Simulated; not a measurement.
Exchange energies: the exact (Fock) value of the Kohn-Sham orbitals and density-functional approximations, as 100 (|E| - |E exact|)/|E exact|, negative where the magnitude is too small. Species: Ar3+ [Ne] 3s2 3p3; Nb23+ [Ar]; C2+ [He] 2s2; Cn [Rn] 5f14 6d10 7s2. Calculated with a radial shooting solver on a logarithmic mesh with Libxc functionals: non-relativistic Kohn-Sham, exchange-only LDA, spin-polarised, spherical densities, point nucleus. Every spin shell is full or empty, so the densities are truly spherical. Functionals are evaluated on that one density, not self-consistently.

[
 {"functional": "exact (hartree)", "Ar3+": "-28.9482", "Nb23+": "-84.1304", "C2+": "-4.27172", "Cn": "-595.045"},
 {"functional": "LDA", "Ar3+": "-7.77", "Nb23+": "-6.64", "C2+": "-12.83", "Cn": "-3.28"},
 {"functional": "B88", "Ar3+": "-0.01", "Nb23+": "+0.14", "C2+": "-0.14", "Cn": "+0.03"},
 {"functional": "PBEsol", "Ar3+": "-3.42", "Nb23+": "-2.91", "C2+": "-5.26", "Cn": "-1.59"},
 {"functional": "revPBE", "Ar3+": "-0.14", "Nb23+": "-0.10", "C2+": "+0.28", "Cn": "-0.29"},
 {"functional": "RPBE", "Ar3+": "-0.01", "Nb23+": "-0.01", "C2+": "+0.62", "Cn": "-0.26"},
 {"functional": "PW91", "Ar3+": "-0.12", "Nb23+": "+0.01", "C2+": "-0.61", "Cn": "+0.01"},
 {"functional": "OPTX", "Ar3+": "+0.10", "Nb23+": "+0.60", "C2+": "-0.01", "Cn": "+2.25"},
 {"functional": "SOGGA", "Ar3+": "-3.46", "Nb23+": "-2.95", "C2+": "-5.40", "Cn": "-1.59"},
 {"functional": "APBE", "Ar3+": "+0.57", "Nb23+": "+0.55", "C2+": "+0.63", "Cn": "+0.16"},
 {"functional": "revTPSS", "Ar3+": "-0.51", "Nb23+": "-0.64", "C2+": "+0.30", "Cn": "-0.89"},
 {"functional": "SCAN", "Ar3+": "+0.27", "Nb23+": "+0.30", "C2+": "-0.31", "Cn": "-0.06"},
 {"functional": "MS2", "Ar3+": "+0.06", "Nb23+": "-0.13", "C2+": "+0.58", "Cn": "-0.70"},
 {"functional": "Tao-Mo", "Ar3+": "-0.19", "Nb23+": "-0.38", "C2+": "+0.67", "Cn": "-0.84"},
 {"functional": "MVS", "Ar3+": "-0.24", "Nb23+": "-0.15", "C2+": "-0.54", "Cn": "0.00"}
]

Run times: 4 timed runs behind this took 0.11 to 0.51 s of wall time each, on one thread (processor not recorded).
